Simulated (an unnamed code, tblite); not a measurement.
Cost and result up the ladder for Au(NCMe)(SH) (C₂H₄AuNS) (9 atoms). Charge 0, multiplicity 1. Geometry: PBE-D4/def2-SVP.

```xyz
9

Au    1.8679   -0.0527   -1.2382
N     0.2179   -0.1130   -0.0893
C    -0.7400   -0.1451    0.5806
C    -1.9253   -0.1899    1.4153
H    -1.9040   -1.0930    2.0579
H    -2.8390   -0.2229    0.7879
H    -1.9725    0.7065    2.0661
S     3.7553   -0.0564   -2.5061
H     3.5398    1.1666   -3.0744
```

The unnamed code on 4 threads of INTEL XEON PLATINUM 8581C on a shared host; xTB runs through tblite. Times are rough, summed over both states, and most runs start from the orbitals of an earlier one. PBE0-D4/def2-TZVP serves as the yardstick here, not as an exact answer. The other state is a doublet.

In the def2 sets Au takes a core potential; there is no spin–orbit coupling. The xTB rows come from tblite.

Raw xTB energies of ions are shifted by several eV.

| level | functions | wall time | vertical IE (eV) | difference from PBE0-D4/def2-TZVP (eV) |
| --- | --- | --- | --- | --- |
| GFN2-xTB | 34 | – | 12.42 | 4.72 |
| GFN1-xTB | 38 | – | 13.08 | 5.38 |
| PBE-D4/def2-TZVP | 194 | 3.1 s | 7.71 | 0.02 |
| PBE0-D4/def2-TZVP | 194 | 5.1 s | 7.69 | 0.00 |
| r2SCAN-D4/def2-TZVP | 194 | 5.7 s | 7.68 | -0.02 |
